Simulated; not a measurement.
U, configuration [Rn] 5f3 7s2 7p1 (not the ground configuration). Method: Dirac Kohn-Sham, PBE, spin-unpolarised, spherical densities, point nucleus; open shells are shared between the two j in proportion to 2j + 1; computed with a radial shooting solver on a logarithmic mesh with Libxc functionals.

Normalised radial functions P(r) = r R(r) (large component), r in bohr:

```
   r/bohr * 6p1/2, o 7p1/2, + 7p3/2 (the largest magnitude, 0.893, reaches the edge; | marks zero, & curves that meet)
 0.001256                             &
 0.001743                             &*
 0.002439                             &*
 0.003386                             &*
   0.0047                             &*
 0.006577                             +o*
  0.00913                             +o *
  0.01278                             |&  *
  0.01774                             |&   *
  0.02482                             |+o  *
  0.03445                             |&  *
  0.04821                             o&
  0.06692                         *  o+
  0.09365                      *    & |
     0.13                         * +o|
   0.1819                             +o   *
   0.2525                             | +o      *
   0.3506                             o&
   0.4906                *        o + |
    0.681                  *      +o  |
   0.9529                             |+  o      *
    1.323                             |     +o                   *
    1.851                             | o +                   *
     2.57                     o    +  |           *
    3.596              o   +          |  *
    4.992              o+             *
    6.985                  + o        *
    9.697                        +o   *
    13.57                           +o*
    18.84                             &
```

6p1/2: eigenvalue -32.279 eV, 4 radial nodes at r = 0.0523, 0.155, 0.360, 0.819 bohr, <r> = 1.64 bohr, 90 % of the charge inside 2.36 bohr. 7p1/2: eigenvalue -2.499 eV, 5 radial nodes at r = 0.0523, 0.155, 0.359, 0.800, 1.98 bohr, <r> = 4.98 bohr, 90 % of the charge inside 7.36 bohr. 7p3/2: eigenvalue -1.772 eV, 5 radial nodes at r = 0.0623, 0.175, 0.400, 0.895, 2.28 bohr, <r> = 5.77 bohr, 90 % of the charge inside 8.56 bohr.

Cost: the calculation behind this took 0.17 s (wall time) on one thread (processor not recorded).
